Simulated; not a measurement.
Lr31+, 72 electrons, occupied as [Xe] 4f14 5d4.

Calculated with a radial shooting solver on a logarithmic mesh with Libxc functionals: Dirac Kohn-Sham, PBE, spin-unpolarised, spherical densities, finite nucleus; open shells fill j = l - 1/2 first; Fermi nuclear charge, rms radius 5.95 fm (estimated from 0.836 A^(1/3) + 0.57 fm).

Energy parts (eV):
part                       energy
total                 -1015438.08
kinetic                1339967.01
electron-nucleus      -2642672.23
Hartree                 302390.64
exchange-correlation    -15123.50

Orbitals (lengths in bohr, moments of r in powers of bohr; <r^-3> diverges for s and p1/2; r(max) is where P^2 peaks; r(90%) holds 90 % of the orbital's charge):
orbital  occ.  eigenvalue (eV)    r(max)  <1/r>  <r^-3>  r(90%)
1s1/2       2        -154175.2  0.006496  152.6       -  0.0215
2s1/2       2        -30863.19   0.04045  39.72       -  0.0752
2p1/2       2        -29965.69   0.02771  39.87       -  0.0643
2p3/2       4        -23135.50   0.03820  26.01   53710  0.0801
3s1/2       2        -8734.372    0.1151  14.23       -   0.183
3p1/2       2        -8311.070    0.1056  14.18       -   0.175
3p3/2       4        -6688.340    0.1261  10.49   14050   0.204
3d3/2       4        -6025.239   0.09600  10.39    2529   0.181
3d5/2       6        -5720.845    0.1012  9.746    1806   0.189
4s1/2       2        -3006.864    0.2543  6.131       -   0.378
4p1/2       2        -2806.816    0.2490  6.035       -   0.378
4p3/2       4        -2354.298    0.2869  4.776    4011   0.431
4d3/2       4        -2040.118    0.2729  4.612   697.8   0.430
4d5/2       6        -1960.507    0.2831  4.385   483.2   0.445
4f5/2       6        -1548.673    0.2337  4.169   128.6   0.429
4f7/2       8        -1525.758    0.2380  4.084   118.5   0.436
5s1/2       2        -1329.911    0.5042  2.940       -   0.716
5p1/2       2        -1241.833    0.5103  2.853       -   0.732
5p3/2       4        -1102.030    0.5748  2.404    1278   0.815
5d3/2       4        -966.9497    0.5905  2.263   212.6   0.854
5d5/2       0        -942.8394    0.6076  2.185   148.4   0.875
6s1/2       0        -748.0270    0.8941  1.678       -    1.20
6p1/2       0        -706.5474    0.9176  1.628       -    1.24
6p3/2       0        -647.7105     1.008  1.434   552.6    1.34

The highest occupied level is 5d3/2 at -966.95 eV. The electron density at the nucleus is 1.574e+07 e/bohr^3. Summed over all electrons, <r^2> = 7.731 bohr^2, which gives a Langevin (diamagnetic) susceptibility term of -6.12 x 10^-6 cm^3/mol.

Timing: the calculation behind this took 0.16 s (wall time) on one thread (processor not recorded).
